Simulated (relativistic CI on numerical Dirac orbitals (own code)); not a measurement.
One change at a time: Lv LXXI

Base calculation: Dirac-Coulomb-Breit CI, KLI orbitals optimised for each configuration, model QED (radiative potential, 1s self-energy scaled to tabulated hydrogen-like ionisation energies up to Z = 110 and extrapolated), unscaled Slater integrals.

Configuration list (outside the closed core [Ar] 3d10): 4s2 4p6 4d10, 4s2 4p6 4d9 4f, 4s2 4p5 4d10 4f, 4s2 4p6 4d9 5s, 4s 4p6 4d10 4f, 4s2 4p6 4d9 5p, 4s2 4p6 4d9 5d, 4s2 4p5 4d10 5s, 4s2 4p6 4d9 5f, 4s2 4p6 4d9 5g, 4s2 4p5 4d10 5p, 4s2 4p6 4d9 6s, 4s2 4p5 4d10 5d, 4s2 4p6 4d9 6p, 4s 4p6 4d10 5s, 4s2 4p5 4d10 5f, 4s2 4p6 4d9 6d, 4p6 4d10 4f2, 4p6 4d9 4f3, 4p5 4d10 4f3, 4p6 4d9 4f2 5s, 4p6 4d9 4f2 5p, 4p6 4d9 4f2 5d. Double excitations out of closed p, d and f shells are left out; levels of such configurations are missing from the list, as are those of other unlisted configurations, and high levels can miss mixing partners. These lack a partner that the ground configuration has and come out too high: 4s2 4p5 4d10 5s, 4s2 4p6 4d9 5f, 4s2 4p6 4d9 5g, 4s2 4p5 4d10 5p, 4s2 4p6 4d9 6s.

Variants: (1) valence Slater integrals scaled by 0.9; (2) one mean potential for all configurations. Shifts of the energy above 4s2 4p6 4d10 1S_0, in eV, for the lowest level and the first level of each name with at least 55 % of one term (blank where a level changes its place among those of its configuration and J or its character, or is not in the variant):

```
                Level     Base   Δ(1)   Δ(2)
    4s2 4p6 4d10 1S_0     0.00   0.00   0.00
 4s2 4p6 4d9 4f 3P°_0   396.43  +1.99  -0.55
 4s2 4p6 4d9 4f 3P°_1   404.05  +1.33  -0.54
 4s2 4p6 4d9 4f 3H°_6   462.48  +0.84  -0.55
 4s2 4p6 4d9 4f 3F°_4   472.54  -0.10  -0.55
 4s2 4p6 4d9 4f 3G°_5   475.76  -0.44  -0.55
 4s2 4p6 4d9 4f 3H°_4   585.79  +0.70  -0.55
 4s2 4p6 4d9 4f 3G°_3   600.13  -0.68  -0.55
 4s2 4p6 4d9 4f 1P°_1   640.66  -6.04  -0.56
 4s2 4p5 4d10 4f 3D_1   965.37  +1.26  -1.04
 4s2 4p5 4d10 4f 3G_5  1026.98  +0.55  -1.04
 4s2 4p5 4d10 4f 3F_4  1039.56  -0.67  -1.04
 4s2 4p5 4d10 4f 1D_2  1040.63  -0.86  -1.04
  4s2 4p6 4d9 5s 3D_3  1314.03  +0.17  -1.25
  4s2 4p6 4d9 5s 1D_2  1316.64  -0.09  -1.23
  4s2 4p6 4d9 5s 3D_1  1493.69  +0.14  -1.08
  4s2 4p6 4d9 5s 3D_2  1495.33  -0.05  -1.08
 4s2 4p6 4d9 5p 3F°_2  1613.61  +0.34  -1.21
4s2 4p5 4d10 5s 3P°_2  1871.12  +0.91  -1.71
 4s2 4p6 4d9 5p 3F°_4  1892.08  +0.21  -1.12
 4s2 4p6 4d9 5p 3D°_3  1897.99  -0.39  -1.10
 4s2 4p5 4d10 4f 3G_3  2052.31  +0.53  -1.05
```

At this charge energies of transitions that change n are usually good to better than 1 %, and those within a shell (Δn = 0) to a few per cent.

Ionisation energy from the two ground configurations alone: base 5386.71 eV.

LS names give the leading component of a level, which can be under half, so a name can repeat, a term be missing and a line seem to break the LS rules.

Cost: 3 timed runs behind this took 2.1 to 2.7 s of wall time each, on one thread of Intel Xeon 6975P-C (Granite Rapids). The hosts were shared with other jobs, which can slow a run.
